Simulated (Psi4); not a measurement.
Here is a job for Psi4.
```
memory 2 GB

molecule mol {
-1 1
  C    -0.042363    0.943018    0.116436
  C     1.460687    0.703025   -0.003663
  Cl   -0.807666   -0.778354    0.014588
  H    -0.369318    1.357038   -0.879022
  H     1.947383    1.686893   -0.015681
  H     1.833947    0.158331    0.870838
  H     1.808367    0.153491   -0.900761
}

set basis 6-31g
set reference rks

energy('svwn')
print_variables()
```

What does this run give for the nuclear repulsion energy, total energy, number of basis functions?


nuclear repulsion energy: 92.2287 Eh
total energy: -537.1209 Eh
number of basis functions: 39

A gas-phase anion may not be bound at this level; its values then depend on the basis.
